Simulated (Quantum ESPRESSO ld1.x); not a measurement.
U59+, configuration [Ar] 3d10 4s2 4p3 (the NIST ground configuration).

Method: scalar-relativistic Kohn-Sham, LDA (Slater exchange, Perdew-Zunger correlation), spin-polarised, spherical densities, point nucleus; open shells are filled with parallel spins first; computed with ld1.x of Quantum ESPRESSO 7.5.

Energy parts (eV):
| part | energy |
|---|---|
| total | -682979.6 |
| kinetic | 816954.3 |
| electron-nucleus | -1605750.7 |
| Hartree | 114497.6 |
| exchange-correlation | -8680.7 |

Orbitals (lengths in bohr, moments of r in powers of bohr):
orbital  occ.  eigenvalue (eV)       <r^4>      <r^2>
1s up       1          -119527   1.954e-07  0.0002615
1s down     1          -119522   1.954e-07  0.0002615
2s up       1         -25155.1  0.00002658   0.003896
2s down     1         -25152.2  0.00002658   0.003896
2p up       3         -21483.6  0.00002415   0.003482
2p down     3         -21479.7  0.00002415   0.003482
3s up       1         -8774.29   0.0008778    0.02424
3s down     1         -8769.99   0.0008760    0.02423
3p up       3         -7744.68    0.001019    0.02570
3p down     3         -7739.88    0.001016    0.02567
3d up       5         -6892.01   0.0007552    0.02108
3d down     5         -6887.68   0.0007525    0.02105
4s up       1         -4275.96     0.01210    0.09350
4s down     1         -4258.21     0.01209    0.09344
4p up       3         -3889.63     0.01465     0.1023
4p down     0         -3871.72     0.01467     0.1023
4d up       0         -3550.32     0.01456     0.1003
4d down     0         -3533.23     0.01457     0.1003
4f up       0         -3266.56     0.01009    0.08166
4f down     0         -3252.50     0.01003    0.08134
5s up       0         -2520.07     0.09028     0.2599
5s down     0         -2510.94     0.09117     0.2612
5p up       0         -2337.40      0.1088     0.2844
5p down     0         -2329.15      0.1099     0.2860

The highest occupied level is 4p up at -3889.6 eV. Spin moment in Bohr magnetons: 3. Summed over all electrons, <r^2> = 0.9363 bohr^2, which gives a Langevin (diamagnetic) susceptibility term of -0.742 x 10^-6 cm^3/mol. The density falls to 0.001 e/bohr^3 at r = 0.76 bohr. For comparison, the ionisation energy in NIST's Atomic Spectra Database is 3827 eV (theoretical). In exact Kohn-Sham theory the highest level is minus the ionisation energy; the functional's error, spin-orbit coupling or QED terms that a run lacks, the filling of open shells and the uncertainty of a tabulated value can all part the two.

Beside tabulated values, note that scalar-relativistic runs lack spin-orbit coupling.

The calculation behind this needed 0.74 s of wall time on one thread (processor not recorded).
